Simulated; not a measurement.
Reactions of `[GaH2][B]1B[SiH2]1`.

Gas-phase electronic energies from the program, PBE0-D4/def2-TZVP geometries. CCSD(T)/CBS adds triple-zeta CCSD(T) − MP2 to the extrapolated MP2 energy (def2 sets, frozen cores). This one scheme is used for every species. DFT in def2-TZVPP. For Ga outer-core shells are correlated without core-valence functions, which leaves a few kJ/mol of doubt a bond. Scalar relativity is left out up to krypton. One conformer a species, not always the lowest.

```csv
reaction,r2SCAN-D4 (kJ/mol),CCSD/CBS(def2) (kJ/mol)
`[GaH2][B]1B[SiH2]1` + CH₃OH → `C[O][GaH2]` + `B1B[SiH2]1`,-31,-26
`[GaH2][B]1B[SiH2]1` + `N#CO` → `N#C[O][GaH2]` + `B1B[SiH2]1`,-68,-64
`[GaH2][B]1B[SiH2]1` + `CCN` → `CC[NH][GaH2]` + `B1B[SiH2]1`,-18,-19
`[GaH2][B]1B[SiH2]1` + `[SiH3]CS` → `[SiH3]C[S][GaH2]` + `B1B[SiH2]1`,-65,-61
`[GaH2][B]1B[SiH2]1` + `C[SiH2]S[SiH3]` → `C[SiH2]S[SiH2][GaH2]` + `B1B[SiH2]1`,17,22
```

Problem. Give the CCSD(T)/CBS values in the same order. (An estimate is asked.)

Solution. The calculation gave: -26, -62, -20, -62, 20 kJ/mol.

Largest T1 diagnostic: 0.015, for `[GaH2][B]1B[SiH2]1`.

Wall-clock times of runs on species here: PBE0-D4/def2-TZVP vibrational analysis (11 runs), 22 s to 5.7 min each. They ran on 2 to 4 threads of various AMD EPYC, Arm Neoverse and Intel Xeon processors (where recorded), plus one NVIDIA H100 GPU for one of the runs. Some shared hosts and GPUs; development build.
